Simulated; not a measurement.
The same hydrolysis along the group F, Cl, Br.

Program: an electronic-structure code. Geometries: PBE0-D4/def2-TZVP. ΔE: electronic, gas phase. CBS: MP2 limit from def2 TZ/QZ plus the TZ coupled-cluster correction, frozen cores. This one scheme is used for every species. DFT in def2-TZVPP. For Br outer-core shells are correlated without core-valence functions, which leaves a few kJ/mol of doubt a bond. Scalar relativity is left out up to krypton. One conformer a species, not always the lowest.

| reaction | CCSD/CBS(def2) (kJ/mol) | r2SCAN-D4 (kJ/mol) | CCSD(T)/CBS(def2) (kJ/mol) |
| --- | --- | --- | --- |
| `COB(F)F` + H₂O → `COB(O)F` + H–F | 15 | 17 | 14 |
| `COB(Cl)Cl` + H₂O → `COB(O)Cl` + HCl | -46 | -46 | -43 |
| `COB(Br)Br` + H₂O → `COB(O)Br` + HBr | -53 | -59 | -50 |

Largest T1 diagnostic: 0.012, for `COB(F)F`.

Wall-clock times of runs on species here: PBE0-D4/def2-TZVP vibrational analysis (9 runs), 0.8 s to 2.7 min each. They ran on 2 to 4 threads of AMD EPYC 7R13 or Arm Neoverse V1 (where recorded). Some shared hosts; development build.
